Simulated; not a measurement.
Relaxation path of C2H6Si3 (drawn as [SiH2]=[SiH][C@@H]1C=[SiH]1). Method: PBE0/def2-TZVP, restricted.

```xyz
11

Si     2.0667    -0.2523    -0.6204
Si    -1.5067     1.1388    -0.3153
C     -1.5402    -0.6444    -0.5108
C     -1.0423    -0.0382     0.7693
Si     0.8133    -0.1860     0.9778
H      3.5167    -0.3809    -0.4134
H      1.5193    -0.1703    -1.9826
H     -1.7257     2.5210    -0.7656
H     -1.7616    -1.5195    -1.1115
H     -1.7140    -0.1874     1.6393
H      1.3745    -0.2809     2.3332
```
Charge 0, spin multiplicity 1.

Energy above the end point at the optimiser's evaluations (trial steps that it rejected included):

(evaluation, kcal/mol): (1, 60.49); (3, 30.37); (5, 29.12); (8, 28.12); (10, 25.68); (12, 22.40); (14, 18.17); (16, 12.58); (19, 5.48); (21, 3.32); (23, 1.50); (25, 0.67); (28, 0.13); (30, 0.07); (32, 0.02); (34, 0.01); (36, 0.00); (39, 0.00); (41, 0.00); (43, 0.00)

Distances along the way (Å):

```tsv
evaluation	Si2–C4
1	1.67
9	1.88
17	2.40
26	2.76
34	2.77
43	2.77
```

Outcome: it rearranges (lost Si2–C4); minimum (C1). Another start of this set ends 52.2 kcal/mol lower at this level (bonds 3 C–H, 4 C–Si, 3 H–Si, 2 Si–Si; C1).
